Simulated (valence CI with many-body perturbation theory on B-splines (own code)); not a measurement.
## Forbidden lines of Ra³⁸⁺

Level of theory: relativistic CI+MBPT: four valence electrons over a frozen Dirac-Fock core [Kr] 4d10, radial functions for each j: 7 s, 7 p, 7 d, 7 f, 4 g, 2 h, with the one-electron correlation potential Σ1 (screened to all orders), the two-electron term Σ2, the three-electron term Σ3, Breit, model QED; selected single and double excitations, second order for the rest, scaled by the run's own slope (own B-spline code, finite nucleus).

The last digits are not significant, and no measured levels were compared; by estimate large intervals hold to a few tenths of a per cent, small ones and those within an open d or f shell to about a per cent. Excitations out of the core, of the other parity, are not computed and may begin above about 227 eV (a cautious bound); beyond it only levels of the ground parity were kept, without lifetimes.

Lines 1 to 50 of 120 in falling wavelength, among levels below 226.83 eV, chosen from the decays that carry over 1 % of a level's rate. Wavelengths and rates use the calculated energies. Electric multipoles are in the length gauge, E1 and E2 with the static RPA response of the core. Weak lines are less certain than strong ones. Lines between different terms over intervals too small for the method are left out, as are lines whose strength nearly cancels. Where a level lies close to another of its J and parity, the split of strength between their lines is uncertain.

Levels are named by their leading jj configuration (3d3/2^4 stands for four electrons in 3d with j = 3/2), which in mixed levels can hold well under half, so a name can repeat and another be missing. Letters in brackets count levels of one name in rising energy.

| λ vac (Å) | Upper | Lower | Type | A (s⁻¹) | Branch % |
| --- | --- | --- | --- | --- | --- |
| 13710 | (4f5/2^3 4f7/2) J=8 | (4f5/2^3 4f7/2) J=7 | M1 | 4.71e+00 | 100.0 |
| 8664 | (4f5/2^3 4f7/2) J=7 | (4f5/2^3 4f7/2) J=6 [a] | M1 | 3.64e+01 | 100.0 |
| 7642 | (4f5/2^3 4f7/2) J=2 [b] | (4f5/2^3 4f7/2) J=3 [a] | M1 | 2.05e+01 | 1.0 |
| 7315 | (4f5/2^2 4f7/2^2) J=0 [a] | (4f5/2^2 4f7/2^2) J=1 [a] | M1 | 8.80e+01 | 2.0 |
| 5860 | (4f5/2^3 4f7/2) J=3 [a] | (4f5/2^3 4f7/2) J=4 [a] | M1 | 1.02e+02 | 2.5 |
| 5583 | (4f5/2^2 4f7/2^2) J=3 [b] | (4f5/2^3 4f7/2) J=4 [c] | M1 | 6.56e+01 | 1.5 |
| 4063 | (4f5/2^3 4f7/2) J=2 [b] | (4f5/2^3 4f7/2) J=1 [a] | M1 | 6.07e+01 | 3.0 |
| 3586 | (4f5/2^4) J=0 | (4f5/2^3 4f7/2) J=1 [a] | M1 | 5.63e-01 | 12.7 |
| 3545 | (4f5/2^2 4f7/2^2) J=5 [c] | (4f5/2^2 4f7/2^2) J=4 [a] | M1 | 3.35e+02 | 3.5 |
| 3435 | (4f5/2^3 4f7/2) J=4 [a] | (4f5/2^3 4f7/2) J=5 [a] | M1 | 2.25e+02 | 2.1 |
| 3373 | (4f5/2^2 4f7/2^2) J=9 | (4f5/2^2 4f7/2^2) J=8 [a] | M1 | 2.19e+02 | 2.5 |
| 3249 | (4f5/2^3 4f7/2) J=6 [a] | (4f5/2^3 4f7/2) J=5 [a] | M1 | 1.09e+03 | 100.0 |
| 3242 | (4f5/2^2 4f7/2^2) J=5 [c] | (4f5/2^3 4f7/2) J=4 [c] | M1 | 3.00e+02 | 3.1 |
| 2974 | (4f5/2^2 4f7/2^2) J=0 [a] | (4f5/2^3 4f7/2) J=1 [b] | M1 | 2.02e+02 | 4.5 |
| 2966 | (4f5/2^2 4f7/2^2) J=5 [a] | (4f5/2^3 4f7/2) J=4 [b] | M1 | 5.26e+02 | 4.3 |
| 2929 | (4f5/2^2 4f7/2^2) J=2 [c] | (4f5/2^3 4f7/2) J=1 [b] | M1 | 6.83e+02 | 4.7 |
| 2682 | (4f5/2^2 4f7/2^2) J=5 [a] | (4f5/2^2 4f7/2^2) J=6 [a] | M1 | 1.28e+02 | 1.0 |
| 2677 | (4f5/2^2 4f7/2^2) J=5 [b] | (4f5/2^3 4f7/2) J=4 [b] | M1 | 4.16e+02 | 4.5 |
| 2488 | (4f5/2^3 4f7/2) J=4 [b] | (4f5/2^3 4f7/2) J=3 [b] | M1 | 1.37e+03 | 33.8 |
| 2460 | (4f5/2^2 4f7/2^2) J=8 [b] | (4f5/2^2 4f7/2^2) J=7 [a] | M1 | 6.47e+02 | 12.8 |
| 2444 | (4f5/2^2 4f7/2^2) J=5 [b] | (4f5/2^2 4f7/2^2) J=6 [a] | M1 | 1.14e+02 | 1.2 |
| 2297 | (4f5/2^4) J=2 | (4f5/2^4) J=4 | E2 | 3.39e-02 | 100.0 |
| 2286 | (4f5/2^2 4f7/2^2) J=3 [b] | (4f5/2^3 4f7/2) J=4 [b] | M1 | 1.54e+02 | 3.4 |
| 2278 | (4f5/2^3 4f7/2) J=5 [b] | (4f5/2^3 4f7/2) J=6 [a] | M1 | 2.20e+02 | 7.1 |
| 2226 | (4f5/2^3 4f7/2) J=4 [c] | (4f5/2^3 4f7/2) J=5 [b] | M1 | 4.80e+02 | 5.2 |
| 2194 | (4f5/2^3 4f7/2) J=5 [b] | (4f5/2^3 4f7/2) J=4 [a] | M1 | 1.08e+03 | 34.8 |
| 2101 | (4f5/2^3 4f7/2) J=4 [b] | (4f5/2^3 4f7/2) J=3 [a] | M1 | 6.70e+02 | 16.5 |
| 1891 | (4f5/2^3 4f7/2) J=1 [a] | (4f5/2^4) J=2 | M1 | 3.71e+03 | 100.0 |
| 1859 | (4f5/2^3 4f7/2) J=1 [b] | (4f5/2^4) J=0 | M1 | 4.73e+03 | 79.1 |
| 1816 | (4f5/2^2 4f7/2^2) J=4 [b] | (4f5/2^3 4f7/2) J=4 [b] | M1 | 6.85e+02 | 6.1 |
| 1772 | (4f5/2^2 4f7/2^2) J=5 [b] | (4f5/2^3 4f7/2) J=5 [b] | M1 | 2.81e+03 | 30.6 |
| 1752 | (4f5/2^3 4f7/2) J=1 [b] | (4f5/2^3 4f7/2) J=2 [b] | M1 | 2.92e+02 | 4.9 |
| 1736 | (4f5/2^3 4f7/2) J=6 [b] | (4f5/2^3 4f7/2) J=5 [b] | M1 | 5.35e+02 | 27.8 |
| 1683 | (4f5/2^2 4f7/2^2) J=6 [a] | (4f5/2^3 4f7/2) J=6 [a] | M1 | 1.96e+03 | 8.8 |
| 1626 | (4f5/2^2 4f7/2^2) J=7 [a] | (4f5/2^3 4f7/2) J=7 | M1 | 4.00e+03 | 32.6 |
| 1619 | (4f5/2^3 4f7/2) J=5 [a] | (4f5/2^4) J=4 | M1 | 1.02e+04 | 100.0 |
| 1557 | (4f5/2^2 4f7/2^2) J=8 [a] | (4f5/2^3 4f7/2) J=8 | M1 | 6.35e+03 | 66.8 |
| 1553 | (4f5/2^3 4f7/2) J=3 [a] | (4f5/2^4) J=2 | M1 | 1.26e+03 | 30.6 |
| 1547 | (4f5/2^3 4f7/2) J=4 [b] | (4f5/2^3 4f7/2) J=4 [a] | M1 | 9.62e+02 | 23.6 |
| 1529 | (4f5/2^2 4f7/2^2) J=6 [b] | (4f5/2^2 4f7/2^2) J=6 [a] | M1 | 7.91e+02 | 11.2 |
| 1514 | (4f5/2^3 4f7/2) J=4 [c] | (4f5/2^3 4f7/2) J=3 [b] | M1 | 4.35e+03 | 47.5 |
| 1511 | (4f5/2^2 4f7/2^2) J=2 [a] | (4f5/2^3 4f7/2) J=2 [b] | M1 | 1.51e+03 | 8.6 |
| 1488 | (4f5/2^3 4f7/2) J=2 [a] | (4f5/2^4) J=2 | M1 | 4.23e+03 | 99.0 |
| 1456 | (4f5/2^2 4f7/2^2) J=4 [a] | (4f5/2^3 4f7/2) J=3 [b] | M1 | 4.86e+02 | 2.2 |
| 1453 | (4f5/2^2 4f7/2^2) J=3 [a] | (4f5/2^3 4f7/2) J=2 [b] | M1 | 5.53e+02 | 3.1 |
| 1398 | (4f5/2^2 4f7/2^2) J=8 [a] | (4f5/2^3 4f7/2) J=7 | M1 | 3.14e+03 | 33.1 |
| 1393 | (4f5/2^3 4f7/2) J=3 [b] | (4f5/2^4) J=2 | M1 | 9.71e+03 | 88.5 |
| 1391 | (4f5/2^2 4f7/2^2) J=2 [a] | (4f5/2^3 4f7/2) J=3 [b] | M1 | 2.94e+03 | 16.8 |
| 1384 | (4f5/2^2 4f7/2^2) J=2 [b] | (4f5/2^3 4f7/2) J=2 [b] | M1 | 5.55e+03 | 40.4 |
| 1369 | (4f5/2^2 4f7/2^2) J=7 [a] | (4f5/2^3 4f7/2) J=6 [a] | M1 | 8.21e+03 | 66.9 |

Time and hardware: the calculation behind this needed 3.3 min (wall time) on one thread of Intel Xeon at 2.3 GHz. The host was shared with other jobs, which can slow a run.
